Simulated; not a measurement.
Species: Bk III. Configuration: [Rn] 5f9.

Method: scalar-relativistic Kohn-Sham, r2SCAN, spin-polarised, spherical densities, finite nucleus; open shells are filled with parallel spins first (spin-orbit coupling, left out, can overturn this in heavy ions); meta-GGA in the generalised Kohn-Sham scheme; Fermi nuclear charge, rms radius 5.82 fm (estimated from 0.836 A^(1/3) + 0.57 fm); computed with a radial shooting solver on a logarithmic mesh with Libxc functionals.

Energy parts (eV):
| part | energy |
|---|---|
| total | -872162.87 |
| kinetic | 1048963.01 |
| electron-nucleus | -2227951.35 |
| Hartree | 320974.68 |
| exchange-correlation | -14149.21 |

Orbitals (lengths in bohr, moments of r in powers of bohr; r(max) is where P^2 peaks; r(90%) holds 90 % of the orbital's charge):
\begin{tabular}{lrrrrrr}
orbital & occ. & eigenvalue (eV) & <1/r> & r(90%) & <r> & r(max) \\ \hline
1s up & 1 & -132215.4 & 135.3 & 0.0235 & 0.01260 & 0.007358 \\
1s down & 1 & -132215.4 & 135.3 & 0.0235 & 0.01260 & 0.007358 \\
2s up & 1 & -25285.05 & 31.95 & 0.0828 & 0.05283 & 0.04442 \\
2s down & 1 & -25285.05 & 31.95 & 0.0828 & 0.05283 & 0.04442 \\
2p up & 3 & -20601.58 & 25.86 & 0.0819 & 0.04999 & 0.03857 \\
2p down & 3 & -20601.58 & 25.86 & 0.0819 & 0.04999 & 0.03857 \\
3s up & 1 & -6517.650 & 11.73 & 0.201 & 0.1364 & 0.1261 \\
3s down & 1 & -6516.778 & 11.73 & 0.201 & 0.1364 & 0.1261 \\
3p up & 3 & -5229.618 & 10.03 & 0.212 & 0.1419 & 0.1302 \\
3p down & 3 & -5228.697 & 10.03 & 0.212 & 0.1419 & 0.1302 \\
3d up & 5 & -4197.413 & 9.234 & 0.200 & 0.1295 & 0.1069 \\
3d down & 5 & -4196.712 & 9.235 & 0.200 & 0.1295 & 0.1069 \\
4s up & 1 & -1729.520 & 5.129 & 0.419 & 0.2937 & 0.2802 \\
4s down & 1 & -1729.123 & 5.127 & 0.420 & 0.2938 & 0.2802 \\
4p up & 3 & -1308.315 & 4.455 & 0.459 & 0.3184 & 0.3018 \\
4p down & 3 & -1308.074 & 4.454 & 0.459 & 0.3184 & 0.3018 \\
4d up & 5 & -913.4150 & 4.019 & 0.486 & 0.3296 & 0.3045 \\
4d down & 5 & -913.1052 & 4.018 & 0.486 & 0.3296 & 0.3045 \\
4f up & 7 & -507.3060 & 3.676 & 0.495 & 0.3216 & 0.2624 \\
4f down & 7 & -506.6022 & 3.676 & 0.494 & 0.3215 & 0.2625 \\
5s up & 1 & -404.3986 & 2.336 & 0.851 & 0.6041 & 0.5762 \\
5s down & 1 & -401.9981 & 2.346 & 0.848 & 0.6023 & 0.5750 \\
5p up & 3 & -272.0355 & 2.002 & 0.968 & 0.6819 & 0.6421 \\
5p down & 3 & -268.6749 & 2.011 & 0.965 & 0.6796 & 0.6404 \\
5d up & 5 & -139.2670 & 1.678 & 1.15 & 0.7912 & 0.7183 \\
5d down & 5 & -135.1949 & 1.686 & 1.15 & 0.7892 & 0.7160 \\
5f up & 7 & -18.9040 & 1.116 & 1.93 & 1.200 & 0.8951 \\
5f down & 2 & -15.1343 & 1.086 & 2.06 & 1.254 & 0.8968 \\
6s up & 1 & -70.8982 & 0.9975 & 1.89 & 1.329 & 1.215 \\
6s down & 1 & -67.6611 & 0.9810 & 1.92 & 1.347 & 1.222 \\
6p up & 3 & -39.3964 & 0.7797 & 2.39 & 1.655 & 1.465 \\
6p down & 3 & -37.3001 & 0.7614 & 2.44 & 1.687 & 1.482 \\
\end{tabular}

The highest occupied level is 5f down at -15.134 eV. Spin moment in Bohr magnetons: 5.

Cost: the calculation behind this took 0.56 s of wall time on one thread (processor not recorded).
